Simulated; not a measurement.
Mulliken charges of CH6NPSi, SMILES `PN1C[SiH2]1` from B3LYP/def2-TZVPP (PBE0-D4/def2-TZVP geometry).

```
atom   x (Å)   y (Å)   z (Å)  charge (e)
  P1   0.160   1.844  -0.714       0.075
  N2  -0.024   0.178  -0.521      -0.336
  C3  -0.660  -0.600   0.570      -0.176
 Si4   0.825  -1.278  -0.275       0.377
  H5   0.320   2.264   0.647      -0.014
  H6  -1.212   2.232  -0.724       0.005
  H7  -1.670  -0.948   0.357       0.103
  H8  -0.550  -0.182   1.572       0.093
  H9   0.766  -2.306  -1.338      -0.062
 H10   2.127  -1.255   0.429      -0.064
```

Q: By hand: the dipole of these point charges (1 e Å = 4.8032 D).

A: Σ q r = (0.030, -0.210, 0.143) e Å, of length 0.256 e Å = 1.23 D.

Q: How does the dipole of the full density compare? (Estimate.)

A: The calculation gave: (0.007, -0.261, 0.184) e Å, 1.53 D; the point charges give 0.80 times that, at 6° from its direction.

Point charges leave out the atoms' own dipoles, such as those of lone pairs, and Mulliken's split depends on the basis, so the two needn't agree.

B3LYP here is the variant with VWN-RPA as its local correlation; programs differ in this.

Wall times of runs on this molecule (10 atoms): PBE0-D4/def2-TZVPP single point, 4.3 s; PBE0-D4/def2-TZVP relaxation, 45 s; PBE0-D4/def2-TZVP vibrational analysis, 3.1 min. They ran on 2 threads of Arm Neoverse V1. The hosts were shared, so the times are rough. The program was a development build.
